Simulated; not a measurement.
Results of a calculation; reference values are marked as such.
Species: Ar3+. Configuration: [Ne] 3s2 3p3 (the NIST ground configuration).

Level of theory: scalar-relativistic Kohn-Sham, PW91, spin-polarised, spherical densities, finite nucleus; open shells are filled with parallel spins first; Fermi nuclear charge, rms radius 3.4274 fm (a radial shooting solver on a logarithmic mesh with Libxc functionals).

Energy parts (eV):
| part | energy |
|---|---|
| total | -14322.096 |
| kinetic | 14399.558 |
| electron-nucleus | -33486.084 |
| Hartree | 5573.711 |
| exchange-correlation | -809.280 |

Orbitals (lengths in bohr, moments of r in powers of bohr; <r^-3> diverges for s and p1/2; r(max) is where P^2 peaks; r(90%) holds 90 % of the orbital's charge):
orbital  occ.  eigenvalue (eV)  r(90%)   r(max)  <r^-3>   <1/r>
1s up       1        -3171.273   0.153  0.05606       -   17.69
1s down     1        -3170.504   0.153  0.05606       -   17.70
2s up       1        -345.2415   0.646   0.3382       -   3.558
2s down     1        -344.5108   0.645   0.3384       -   3.558
2p up       3        -278.6009   0.622   0.2801   127.6   3.462
2p down     3        -277.5964   0.621   0.2805   127.5   3.461
3s up       1         -67.4001    1.90    1.131       -   1.081
3s down     1         -62.7160    1.93    1.129       -   1.077
3p up       3         -51.6846    2.09    1.195   14.38  0.9786
3p down     0         -47.1976    2.15    1.197   14.13  0.9665

The highest occupied level is 3p up at -51.685 eV. The density falls to 0.001 e/bohr^3 at r = 2.96 bohr. The spin density at the nucleus is -0.3929 e/bohr^3 (1s -0.5895, 2s 0.1604, 3s 0.0362). The electron density at the nucleus is 4362 e/bohr^3 (large components only). For comparison, the ionisation energy in NIST's Atomic Spectra Database is 59.6 eV (semi-empirical). In exact Kohn-Sham theory the highest level is minus the ionisation energy, but local and semilocal functionals leave it too shallow, through self-interaction and a potential that decays too fast; potentials with the right tail come closer. Spin moment in Bohr magnetons: 3.

Run time: the run behind this took 0.2 s of wall time on one thread (processor not recorded).
